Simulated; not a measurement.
Results of a calculation; reference values are marked as such.
How relativity changes the ionisation of neutral nobelium ([Rn] 5f14 7s2) to No+ ([Rn] 5f14 7s1). Spin-unpolarised spherical Kohn-Sham, LDA (Slater exchange, Perdew-Wang correlation), point nucleus unless stated (finite: rms radius 5.8989 fm), a radial shooting solver on a logarithmic mesh with Libxc functionals. A level marked "c x" has the speed of light scaled by that factor.

\begin{tabular}{lrrrrr}
level & E(No) (hartree) & E(No+) (hartree) & IE (eV) & HOMO & <r> HOMO (bohr) \\ \hline
non-rel. & -32783.2415 & -32783.0281 & 5.805 & 7s & 4.493 \\
scalar-rel. & -36574.8736 & -36574.6104 & 7.162 & 7s & 3.708 \\
scalar-rel., finite nucleus & -36524.2630 & -36524.0006 & 7.141 & 7s & 3.717 \\
Dirac & -36794.1342 & -36793.8701 & 7.187 & 7s1/2 & 3.707 \\
Dirac, finite nucleus & -36742.0193 & -36741.7559 & 7.166 & 7s1/2 & 3.716 \\
Dirac, c x 1.25 & -35006.4474 & -35006.2095 & 6.475 & 7s1/2 & 4.054 \\
Dirac, c x 2 & -33551.7196 & -33551.4986 & 6.015 & 7s1/2 & 4.341 \\
\end{tabular}

NIST Atomic Spectra Database: 6.626 eV (measured). The relativistic part of the total energy of No is -3959 hartree (Dirac, finite nucleus), 12 % of the non-relativistic value. Spin polarisation and multiplet splitting of open shells are left out at every level.

Beside tabulated values, note that relativity, absent from the non-relativistic runs, is large for the heavy elements, and spin-unpolarised runs miss the spin-polarisation part of the exchange energy of open shells, and scalar-relativistic runs lack spin-orbit coupling.

Time and hardware: 14 timed runs behind this took 0.2 to 0.35 s of wall time each (median 0.3 s), on one thread (processor not recorded).
